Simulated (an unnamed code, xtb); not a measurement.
# Relative energy of two structures of CH2F2Ge+

Structure a is the doublet with the links of `[CH2][Ge+]([F])[F]` and structure b is a doublet given by its coordinates. Both are gas-phase species (loosely bound parts included), relaxed with BLYP-D3(BJ)/def2-SVP; the shapes shown needn't be the lowest conformers.

a (Å):

```xyz
6

C    -0.1458    2.0839   -0.1874
F     1.5078   -0.5156    0.6028
F    -1.2601   -0.8754    0.1547
Ge    0.0334    0.2366    0.1889
H     0.7579    2.7158   -0.1366
H    -1.1481    2.4681   -0.4452
```

b (Å):

```xyz
6

C    -0.9269    0.8732   -0.7914
F    -0.5528    1.8896   -1.5383
F     0.1610   -1.3503    1.0207
Ge    1.0810   -0.1412    0.1777
H    -1.4038    1.1454    0.1735
H    -1.2619   -0.0261   -1.3495
```

Close contacts (Å): C1–F2 1.32, C1–Ge4 2.45, F3–Ge4 1.74, C1–H5 1.11, C1–H6 1.11.

**Question.** Estimate which is lower in electronic energy at CCSD(T)/def2-SVP + ΔMP2/def2-TZVPP, and by roughly how much.

**Answer.** The CCSD(T)/def2-SVP + ΔMP2/def2-TZVPP calculation puts structure a lower, by 5.7 kcal/mol.

The same difference at several levels:

```tsv
level	geometry	E(b) − E(a) (kcal/mol)	departure from the last row (kcal/mol)	job, with rough time for the two
BLYP-D3(BJ)/def2-SVP	BLYP-D3(BJ)/def2-SVP	−9.9	−15.6	optimisation, 3.6 min
HF/def2-SVP	BLYP-D3(BJ)/def2-SVP	+6.4	+0.6	part of the CCSD(T) run
MP2/def2-SVP	BLYP-D3(BJ)/def2-SVP	+10.9	+5.2	part of the CCSD(T) run
CCSD(T)/def2-SVP	BLYP-D3(BJ)/def2-SVP	+5.0	−0.7	single point
CCSD(T)/def2-SVP + ΔMP2/def2-TZVPP	BLYP-D3(BJ)/def2-SVP	+5.7		single point, 2.4 min
```

BLYP-D3(BJ)/def2-SVP puts the two in the other order. The largest departure from CCSD(T)/def2-SVP + ΔMP2/def2-TZVPP is that of BLYP-D3(BJ)/def2-SVP, 15.6 kcal/mol. Levels run at GFN2-xTB geometries aren't shown. The last row adds to CCSD(T) the change of the MP2 difference between the two basis sets, here +0.7 kcal/mol.

With harmonic frequencies from BLYP-D3(BJ)/def2-SVP (ideal gas, rigid rotor, one conformer each, 298.15 K, 1 atm): on the last row, ΔE + ΔZPE = +6.8 kcal/mol. A mode under 50 cm⁻¹ makes harmonic enthalpies and free energies unreliable, so none is given.

Open shells are spin-unrestricted. The correlated steps freeze 12 core orbitals; the filled d shell of Ge is correlated, in a basis made for valence electrons. Run with the unnamed code; the last row on 1 thread of Arm Neoverse N1 on a shared host.

Cost: 14 timed runs behind this (inputs of 6 atoms), on one thread of Arm Neoverse N1. The machines were shared with other jobs. The unnamed code was a development build.
